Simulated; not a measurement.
Nudged elastic band run: Si₁₆F, charge -1

The input (input.yaml):

```yaml
crystal:
  lattice:
    - [0.0, 5.43, 5.43]
    - [5.43, 0.0, 5.43]
    - [5.43, 5.43, 0.0]
  atoms:
    - { symbol: Si, position: [-0.01196765, 0.00498813, 0.00271675] }
    - { symbol: Si, position: [0.11391968, 0.1293082, 0.12849543] }
    - { symbol: Si, position: [-0.01195444, 0.00495471, 0.50447772] }
    - { symbol: Si, position: [0.11075131, 0.13008073, 0.62968355] }
    - { symbol: Si, position: [-0.01010562, 0.50386387, 0.00328099] }
    - { symbol: Si, position: [0.11398037, 0.62903443, 0.12860582] }
    - { symbol: Si, position: [-0.0119881, 0.50310905, 0.50456373] }
    - { symbol: Si, position: [0.11395364, 0.62899157, 0.62871069] }
    - { symbol: Si, position: [0.48984985, 0.00457642, 0.00288429] }
    - { symbol: Si, position: [0.61496863, 0.1301586, 0.12528668] }
    - { symbol: Si, position: [0.48905839, 0.00396735, 0.50358369] }
    - { symbol: Si, position: [0.61497408, 0.13015764, 0.62977356] }
    - { symbol: Si, position: [0.48988676, 0.50324857, 0.00285846] }
    - { symbol: Si, position: [0.61543291, 0.6285087, 0.12812521] }
    - { symbol: Si, position: [0.4898694, 0.50325985, 0.504196] }
    - { symbol: Si, position: [0.61495824, 0.62567021, 0.62978007] }
    - { symbol: F, position: [0.23806313, 0.75423986, 0.25392006] }
total_charge: -1
basis:
  ecutwfc: 420.0
kpoints:
  mp_grid: { grid: [2, 2, 2] }
hamiltonian:
  xc: pbesol
  pseudopotentials: { kind: paw, paw: { folder: soft_1 } }
scf:
  occupations: { method: gaussian, width: 0.02 }
  lower_state_search: "off"
neb:
  images: 5
  f_tol: 0.05
  initial_path: linear
  max_iterations: 57
  final_atoms:
    - { symbol: Si, position: [-0.00447686, -0.00063222, -0.00504999] }
    - { symbol: Si, position: [0.120958, 0.12182548, 0.12007951] }
    - { symbol: Si, position: [-0.00239478, -0.00412688, 0.49586983] }
    - { symbol: Si, position: [0.12140527, 0.12188172, 0.62187838] }
    - { symbol: Si, position: [-0.00452718, 0.49484896, -0.0051543] }
    - { symbol: Si, position: [0.12164018, 0.62100911, 0.12100588] }
    - { symbol: Si, position: [-0.00447688, 0.49495331, 0.49936453] }
    - { symbol: Si, position: [0.12095797, 0.6200828, 0.6218222] }
    - { symbol: Si, position: [0.49682446, -0.00390916, -0.00380766] }
    - { symbol: Si, position: [0.62242129, 0.12182485, 0.12074983] }
    - { symbol: Si, position: [0.49746294, -0.00320226, 0.49679448] }
    - { symbol: Si, position: [0.62273357, 0.12140158, 0.62139844] }
    - { symbol: Si, position: [0.49997889, 0.49493544, -0.00506775] }
    - { symbol: Si, position: [0.62241735, 0.62024635, 0.12024313] }
    - { symbol: Si, position: [0.49682449, 0.49619539, 0.49608767] }
    - { symbol: Si, position: [0.62242128, 0.62075305, 0.62182163] }
    - { symbol: F, position: [0.37159737, 0.87138437, 0.37138105] }
  order_check: true
```

Command:

```bash
$ dft run input.yaml --threads 1 --pin off --max-ram 3072MiB --backend cpu --events-out ev --progress --plain --runs-dir out
```

Output, in part (warnings, iteration lines):

```
NEB end point (image 0): max|allowed force component| = 5.016e-3 eV/Å (the criterion of neb.relax_end_points is 1.000e-2)
NEB end point (image 6): max|allowed force component| = 2.399e-2 eV/Å (the criterion of neb.relax_end_points is 1.000e-2)
NEB iter   1: max|band force component| = 4.773e-1 eV/Å  barrier→ = 0.8405 eV  barrier← = 0.8403 eV  CI = image 3  Δτ_max = 0.0371 Å  (78 SCF iters)
NEB iter   2: max|band force component| = 1.517e-1 eV/Å  barrier→ = 0.7210 eV  barrier← = 0.7209 eV  CI = image 3  Δτ_max = 0.0157 Å  (34 SCF iters)
NEB iter   3: max|band force component| = 2.083e-2 eV/Å  barrier→ = 0.7157 eV  barrier← = 0.7155 eV  CI = image 3  CI's point: of a kind that is not told: the force calls were inconclusive, a negative curvature could not be distinguished from the path's own, the only one lies far off the path, or fixed occupations may fill a level only in part  Δτ_max = 0.0000 Å  (242 SCF iters)
```

The forces met the threshold. By the program's own check the climbing image is of a kind that is not told: the force calls were inconclusive, a negative curvature could not be distinguished from the path's own, the only one lies far off the path, or fixed occupations may fill a level only in part (lowest curvatures found: -3.21 and 0.87 eV/Å²). Limits of this set-up: PAW files made for another functional, charged cell in a uniform background, uncorrected.

Final band:

```
image  path coordinate (Å)  energy (eV)
    0                 0.00         0.00
    1                 0.39         0.15
    2                 0.77         0.51
    3                 1.16         0.72
    4                 1.54         0.51
    5                 1.93         0.15
    6                 2.31         0.00
```

The run took 6.1 min on 1 thread of Arm Neoverse V1, with other jobs on the host, peak memory 0.85 GiB.
